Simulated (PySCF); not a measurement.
A geometry optimisation was started from the structure below. SiH5, start shape: pentagonal planar.

```xyz
6

Si     0.0000     0.0000     0.0000
H      1.4118     0.0000     0.0000
H      0.4363     1.3427     0.0000
H     -1.1422     0.8298     0.0000
H     -1.1422    -0.8298     0.0000
H      0.4363    -1.3427     0.0000
```
Charge 0, spin multiplicity 2.

Does this structure survive relaxation with PBE0-D3(BJ)/def2-SVP, unrestricted, density fitting in PySCF 2.14.0, and what comes out?

After 6 energy evaluations the energy has fallen by 143.0 kJ/mol and the intended bonds are there, in a shape that is pentagonal planar. The end point (D5h): saddle of order 5, 1651i, 1651i, 528i, 528i, 315i cm⁻¹. The lowest imaginary mode moves mainly H2, H6, H3. The symmetry of the start probably held the run here.
Pushed off the saddle, the structure relaxes by a further 492.4 kJ/mol and now it ends as a complex of H4Si + H (closest contact H4···H5 3.1 Å), SMILES [H].[SiH4]. No longer counted as bonds: Si1–H4 (1.61 → 3.31 Å). The end point (C3v): minimum of the loosely bound pieces.

Final geometry:
```xyz
6

Si     0.3061    -0.3987    -0.2282
H      0.9117     0.0105     1.0735
H      0.2637     0.7751    -1.1497
H     -1.5232     1.9987     1.1285
H     -1.0803    -0.9020     0.0028
H      1.1316    -1.4814    -0.8413
```

At the final geometry <S²> = 0.75. At the planar saddle <S²> is 1.79 against 0.75 for a pure state, so the energy is that of a mixture of spin states. At the end point: Which piece holds the spin is not read from the run. At the end point: Distances between the pieces and their soft modes are only loosely converged. Bonds are judged by distance (1.2 times the sum of covalent radii, 1.32 for bridging hydrogen, 1.5 where pieces are held stiffly; atoms across a flat four-ring of two O, N, S or halogen bridges, and doubly bridged s-block atoms, are not joined).
